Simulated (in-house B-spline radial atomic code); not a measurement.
At²⁺. Computed with a B-spline radial atomic code. Model: non-relativistic spherical atom: semilocal Troullier-Martins pseudo-atom, one channel per l, against all electrons, high spin, G0W0 and RPA with empty states to l = 8, local potential for every l without a channel, a model core (radius 0 = none) keeps its share of the functional.

The core holds an angular momentum without a channel of its own, so the local potential lets valence electrons into it.

Without relativity these are model numbers for so heavy an element.

What the tables leave out is listed at the end.

The pseudopotential gives back the lowest level of each angular momentum of its own functional in the configuration it was made in; a second state of the same l is only approximately right. Exact exchange, RPA and GW see the smooth pseudo-orbitals and miss the exchange with the core, for which the functional's share stands in. The column with an uncorrelated core keeps all orbitals and exact exchange, and so separates missing core correlation from pseudisation. Only the three outermost levels and the lowest empty one were computed. RPA here is direct RPA, with no exchange kernel, and its energies carry an (l + 1/2)⁻⁴ tail. A hybrid on a potential with a model core restores only its own semilocal share of the core's exchange.

Command:
```bash
python run_psgw.py task.json out
```
Settings (lengths in bohr, energies in hartree):
```
Z                      85
electrons              83
configuration          [Xe] 4f14 5d10 6s2 6p3
generated_in           [Xe] 4f14 5d10 6s2 6p5
functional             lda,vwn
core_shells            12
radius_factor          0.8
core_correction        True
```

Time taken, with all properties: 24 s on 1 thread of Intel(R) Xeon(R) 6975P-C (Granite Rapids), with other jobs on the host.

Given: made with LDA VWN5; model core radius 0.819 bohr; local radius 0.921 bohr; mean-field start LDA VWN5.

Valence shells of the generating configuration: 5d, 6s, 6p.

Channel: s 1.549, p 1.781, d 0.769 (radii in bohr).

Computed: largest level miss in the spin-unpolarised generating configuration 0.001 eV; valence RPA correlation energy all-electron orbitals -0.8173 hartree; all-electron RPA polarisability, core included 15.723 bohr³; pseudo-atom RPA polarisability 15.829 bohr³.

| level | occupied | mean-field all-electron (eV) | mean-field pseudo minus all (eV) | G0W0 all-electron (eV) | G0W0 uncorrelated core minus all (eV) | G0W0 pseudo minus all (eV) | exchange self-energy all-electron (eV) | exchange self-energy pseudo (eV) |
| --- | --- | --- | --- | --- | --- | --- | --- | --- |
| 6p up | 1 | -23.835 | 0.028 | -28.4 | 0.064 | -0.527 | -18.971 | -17.867 |
| 6s down | 1 | -31.204 | 0.043 | -35.331 | 0.139 | -0.743 | -17.531 | -14.973 |
| 6p down (empty) | 0 | -21.928 | 0.022 | -18.146 | 0.088 | -0.819 | -6.4323 | -5.371 |

What is the valence RPA correlation energy pseudo?

-1.3933 hartree.

Given: mean-field start PBE0.

Computed: valence RPA correlation energy all-electron orbitals -0.77357 hartree; all-electron RPA polarisability, core included 14.396 bohr³; pseudo-atom RPA polarisability 14.041 bohr³.

| level | occupied | mean-field all-electron (eV) | mean-field pseudo minus all (eV) | G0W0 all-electron (eV) | G0W0 uncorrelated core minus all (eV) | G0W0 pseudo minus all (eV) | exchange self-energy all-electron (eV) | exchange self-energy pseudo (eV) |
| --- | --- | --- | --- | --- | --- | --- | --- | --- |
| 6p up | 1 | -25.059 | -0.264 | -28.532 | 0.064 | -0.555 | -18.846 | -18.155 |
| 6s down | 1 | -31.614 | 0.062 | -35.268 | 0.142 | -0.452 | -17.277 | -14.72 |
| 6p down (empty) | 0 | -20.328 | -0.24 | -17.987 | 0.087 | -0.577 | -6.1141 | -5.344 |

What is the valence RPA correlation energy pseudo?

-1.3119 hartree.

Among the listed levels the largest G0W0 shift of the pseudo-atom is -0.82 eV, for 6p down (empty) on the LDA VWN5 start, while leaving the core uncorrelated moves that level by +0.09 eV. So pseudisation and the lost core exchange, not the missing core correlation, make the error. Not in the tables (levels of low weight, unsolved or above zero; the highest and the empty levels are kept at any weight): on LDA the G0W0 levels 6s up (pseudo minus all -0.10 eV, weights 0.23 and 0.32); on PBE0 the G0W0 levels 6s up (pseudo minus all -0.10 eV, weights 0.29 and 0.34); no Hartree-Fock pseudo-atom is run with a model core.
